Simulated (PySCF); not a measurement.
Two species compared at the same levels of theory.

First species: C₆H₁₁GaO₃.
SMILES: `CC(C)[O][Ga@H-]1[O]C=CC=[O+]1`

Second species: Ga(AsMe3)H3, C₃H₁₂AsGa.
SMILES: `[H][Ga]([H])([H])<-[As](C)(C)C`

Levels: PBE0/def2-SVPD for dipole moment, HOMO energy, LUMO energy, HOMO–LUMO gap, static isotropic polarisability and electronic spatial extent ⟨r²⟩ about the centre of nuclear charge; TDDFT PBE0/def2-SVPD for lowest singlet excitation; TDA PBE0/def2-SVPD for lowest triplet excitation (Tamm–Dancoff); PBE0-D3(BJ)/def2-SVP for rotational constant A and rotational constant C. Geometries: PBE0-D3(BJ)/def2-SVP. Each structure is a single optimised conformer of the isolated species, non-relativistic unless stated. Electronic properties by PySCF.

Dipoles, sizes and rotational constants follow the conformer. The torsions of the flexible species, by atom-mapped SMILES:
- `[CH3:1][CH:2]([CH3:3])[O:4][Ga@H-:5]1[O:6][CH:7]=[CH:8][CH:9]=[O+:10]1`: C1–C2–O4–Ga5 -62°, C2–O4–Ga5–O6 122°

Which has the higher S1 energy?

The second: 6.67 eV against 4.11 eV, a difference of 2.56 eV.

Which of the two has the higher rotational constant C, and by how much?

The second: 1.048 GHz against 0.584 GHz, a difference of 0.464 GHz.

Which of the two has the higher LUMO energy, and by how much?

The second: 0.11 eV against -2.21 eV, a difference of 2.32 eV.

Which has the higher dipole moment?

The second: 5.51 D against 2.37 D, a difference of 3.14 D.

Which has the higher ⟨r²⟩?

The first: 2068 bohr² against 1257 bohr², a difference of 811 bohr².

Which of the two has the higher static isotropic polarisability, and by how much?

The first: 109.5 au against 107.4 au, a difference of 2.1 au.

Which has the higher HOMO energy?

The first: -7.31 eV against -7.45 eV, a difference of 0.14 eV.

Which of the two has the higher rotational constant A, and by how much?

The second: 3.129 GHz against 2.144 GHz, a difference of 0.985 GHz.

On the first: The dipole equals about 7.9 × 10⁻³⁰ C·m (1 D = 3.33564 × 10⁻³⁰ C·m). The polarisability is 16.22 Å³ as a volume (1 au = 0.148185 Å³), or 1.07 au for each of the 102 electrons. The calculation is non-relativistic and has no spin–orbit coupling, an omission that weighs most on gallium.

On the second: The dipole matches unit charges of opposite sign 1.15 Å apart (1 e·Å = 4.8032 D). The polarisability is 15.92 Å³ as a volume (1 au = 0.148185 Å³), or 1.14 au for each of the 94 electrons. Relativistic effects, spin–orbit coupling among them, are left out although an element past zinc is present.

Wall-clock times with 17 to 21 atoms in the input: PBE0-D3(BJ)/def2-SVP geometry optimisation (2 runs), 5.9 to 8.9 min each; TDDFT PBE0/def2-SVPD (2 runs), 3.7 to 23 min each. They ran on one thread of Arm Neoverse N1 or Intel Xeon at 2.5 GHz. The times give a sense of scale, and aren't a controlled comparison. The hosts were shared with other jobs.
